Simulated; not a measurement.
Consider the redistribution: `C[N](C)[Hf]([OH])([Cl])[N](C)C` + `C#CN[SiH3]` → `C#[C][Hf]([OH])([Cl])[N](C)C` + `CN(C)N[SiH3]`.

Gas-phase electronic energies from the program, PBE0-D4/def2-TZVP geometries. CCSD(T)/CBS adds triple-zeta CCSD(T) − MP2 to the extrapolated MP2 energy (def2 sets, frozen cores). DFT in def2-TZVPP. HSE06 is defined as in plane-wave codes. Elements past krypton have def2 core potentials. For Hf outer-core shells are correlated without core-valence functions, which leaves a few kJ/mol of doubt a bond. Each species was taken in one conformer, which may not be the lowest.

`C[N](C)[Hf]([OH])([Cl])[N](C)C`:

Z-matrix (Å, degrees):
```
Hf
O 1 1.932
N 1 2.025 2 111.4
C 1 2.947 2 134.5 3 -119.8
C 1 2.949 2 97.8 3 23.3
Cl 1 2.397 2 112.5 3 120.5
C 1 3.155 2 88.3 3 -115.5
C 1 3.172 2 119.3 3 -20.1
N 1 2.016 2 108.4 3 -116.4
H 2 0.953 1 150.6 3 -18.2
H 4 1.099 1 124.2 2 -74.6
H 4 1.100 1 125.8 2 86.8
H 4 1.098 1 73.1 2 -173.9
H 5 1.100 1 125.0 2 -42.3
H 5 1.098 1 72.9 2 57.0
H 5 1.099 1 125.2 2 155.5
H 7 1.099 1 123.9 2 110.4
H 7 1.099 1 122.2 2 -101.7
H 7 1.092 1 81.7 2 4.3
H 8 1.100 1 122.9 2 -2.9
H 8 1.100 1 123.2 2 144.6
H 8 1.092 1 82.3 2 -109.0
```

`C#CN[SiH3]`:

```xyz
9

C    -1.645   -1.539    0.717
C    -1.117   -0.536    0.314
N    -0.477    0.550   -0.131
Si    1.248    0.619   -0.357
H    -2.122   -2.419    1.072
H    -1.055    1.350   -0.338
H     1.518    1.993   -0.848
H     1.957    0.371    0.923
H     1.691   -0.389   -1.352
```

`C#[C][Hf]([OH])([Cl])[N](C)C`:

Cartesian coordinates in Å:
```
C 2.235 -1.286 2.487
C 1.467 -0.516 1.945
Hf 0.049 0.885 1.023
O 0.917 2.519 0.566
Cl -1.853 1.121 2.424
N -0.494 0.009 -0.691
C -0.334 0.393 -2.069
C -1.190 -1.249 -0.520
H 2.909 -1.962 2.964
H 1.305 3.388 0.600
H 0.195 1.345 -2.142
H -1.306 0.503 -2.570
H 0.241 -0.359 -2.627
H -2.206 -1.210 -0.935
H -1.286 -1.506 0.544
H -0.649 -2.075 -0.999
```

`CN(C)N[SiH3]`:

Cartesian coordinates in Å:
```
C 1.346 0.060 0.876
N 0.836 -0.014 -0.474
C 0.493 1.288 -1.001
N -0.240 -0.914 -0.590
Si -1.700 -0.939 0.331
H 1.630 -0.938 1.214
H 2.232 0.698 0.891
H 0.618 0.477 1.595
H 1.381 1.924 -0.986
H 0.156 1.182 -2.032
H -0.301 1.795 -0.426
H 0.009 -1.716 -1.144
H -2.497 -2.038 -0.271
H -1.525 -1.214 1.786
H -2.439 0.349 0.231
```

Question: Is it downhill or uphill in electronic energy at CCSD(T)/CBS, and by how much? (An estimate is asked.)

Answer: The calculation gave: Uphill: ΔE = +133.1 kJ/mol.

Question: What do these levels give: BLYP-D4, PBE-QIDH, revPBE, r2SCAN0, HSE06, BHLYP, MP2/def2-SVP, CCSD(T)/def2-SVP, MP2/def2-TZVPP, SCS-MP2/def2-TZVPP, SCS-MP2/def2-QZVPP, MP2/CBS(def2)? (An estimate is asked.)

Answer: the program gave: BLYP-D4 137.2, PBE-QIDH 141.4, revPBE 136.9, r2SCAN0 141.4, HSE06 140.4, BHLYP 138.3, MP2/def2-SVP 147.2, CCSD(T)/def2-SVP 138.2, MP2/def2-TZVPP 141.9, SCS-MP2/def2-TZVPP 135.5, SCS-MP2/def2-QZVPP 135.7, MP2/CBS(def2) 142.1 kJ/mol.

Largest T1 diagnostic among the species: 0.015.

At CCSD(T), def2-SVP lies +5.1 kJ/mol from the extrapolated value and def2-TZVPP −0.3 kJ/mol. Leaving LDA and LC-ωPBE aside and taking each functional with its dispersion term where it has one, the values, not all of them listed here, spread over 9.7 kJ/mol, from ωB97M-V to r2SCAN0-D4. LDA lies +9.4 kJ/mol from PBE without D4.

Wall times of runs on species here (9 to 22 atoms): BLYP-D4/def2-TZVPP single point (4 runs), 1.9 to 4.4 s each on 2 to 4 threads, plus one NVIDIA H100 GPU for 2 of the runs; LC-wPBE/def2-TZVPP single point (4 runs), 2.4 to 4.4 s each on 2 to 4 threads, plus one NVIDIA H100 GPU for 2 of the runs; r2SCAN0-D4/def2-TZVPP single point (4 runs), 4 to 6 s each on 2 to 4 threads, plus one NVIDIA H100 GPU for 2 of the runs; wB97M-V/def2-TZVPP single point (4 runs), 6 to 14 s each on 2 to 4 threads, plus one NVIDIA H100 GPU for 2 of the runs; CCSD(T)/def2-TZVPP single point (4 runs), 43 s to 13 min each on 2 to 4 threads, plus one NVIDIA H100 GPU for 2 of the runs; PBE0-D4/def2-TZVP vibrational analysis (3 runs), 92 s to 3.4 min each on 2 to 4 threads, plus one NVIDIA H100 GPU for one of the runs. They ran on various AMD EPYC and Arm Neoverse processors. The hosts and some GPUs were shared, so the times are rough. The program was a development build.
